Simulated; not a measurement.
A nudged elastic band was laid between two geometries of CH2FOSi (6 atoms, charge 0, multiplicity 2).

Method: UKS BHLYP-D4/6-31G*.

```yaml
movable_images: 5
climbing_image: yes
spring: 5.0 eV/Å²
optimiser: quadratic models (default)
start_path: through a guess of the saddle point
force_threshold: 0.05 eV/Å
iteration_limit: 60
end_points: relaxed
```

First end point:

```xyz
6
Properties=species:S:1:pos:R:3
C -0.713 0.967 -0.692
Si -0.119 -0.425 -0.077
O 1.080 -0.645 0.992
F -0.613 -1.882 -0.424
H -1.143 1.840 -1.121
H 1.509 0.145 1.321
```

Last end point:

```xyz
6
Properties=species:S:1:pos:R:3
C -0.803 1.024 -0.866
Si -0.101 -0.181 -0.012
O 1.100 -0.061 1.070
F -0.356 -1.730 -0.251
H -1.384 1.815 -1.274
H 1.543 -0.867 1.333
```

Question: Which bonds break or form, and what moves?

Answer: No bond is made or broken. The dihedral F4–Si2–O3–H6 goes from 180 to 7°.

Question: Give the energies along the band, and the barrier.

Answer: It converged. The highest image is number 3 of 0 to 6, 0.100 eV above the first end and 0.069 eV above the last; the last end lies 0.031 eV above the first. A vibrational analysis at the climbing image gives one clearly imaginary mode, 283i cm⁻¹: a first-order saddle point.

```tsv
image	path coordinate (Å)	energy (eV)	dihedral F4–Si2–O3–H6 (°)
0	0.00	0.000	180
1	0.28	0.027	-151
2	0.56	0.078	-121
3	0.83	0.100	-92
4	1.23	0.068	-52
5	1.62	0.033	-16
6	2.01	0.031	7
```

Question: What is the geometry of the highest image?

Answer: 
```xyz
6
Properties=species:S:1:pos:R:3
C -0.786 1.001 -0.717
Si -0.043 -0.341 -0.141
O 1.362 -0.430 0.666
F -0.700 -1.784 -0.148
H -1.211 1.807 -1.265
H 1.379 -0.253 1.605
```

Question: What are the harmonic wavenumbers there?

Answer: 283i, 136, 260, 314, 345, 515, 801, 859, 1019, 1246, 3498, 3979 cm⁻¹.

The band took 18 iterations and roughly 6 core-minutes.

Time of the run: 6 min on 1 thread of Arm Neoverse V1, with other jobs on the host, peak memory 0.16 GiB.
